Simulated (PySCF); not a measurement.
Stepwise substitution at one centre (Al N(CH3)2-I). All species are isolated molecules in the gas phase. One relaxed conformer stands for each flexible species; it need not be the lowest. Strings in code marks are SMILES.

The four lowest singlet excitations (Tamm–Dancoff). The numbers are results of M06-2X/def2-TZVP // B3LYP-D3(BJ)/def2-SVP (PySCF), not measurements. Excitations are Tamm–Dancoff values on a coarser integration grid. The basis has no diffuse functions, so Rydberg states are missing or too high.

```
state  energy (eV)  wavelength (nm)  oscillator strength
-----  -----------  ---------------  -------------------
S1            5.17              240                0.001
S2            5.17              240                0.001
S3            5.92              209                0.015
S4            5.99              207                0.156
```

### Question
Name which member gives these states.
A) `C[N](C)[Al]([N](C)C)[N](C)C`
B) `C[N](C)[Al]([I])[N](C)C` (C–N–Al–I torsion -20°, I–Al–N–C torsion -20°)
C) `C[N](C)[Al]([I])[I]` (C–N–Al–I torsion 0°)

### Answer
A, `C[N](C)[Al]([N](C)C)[N](C)C`
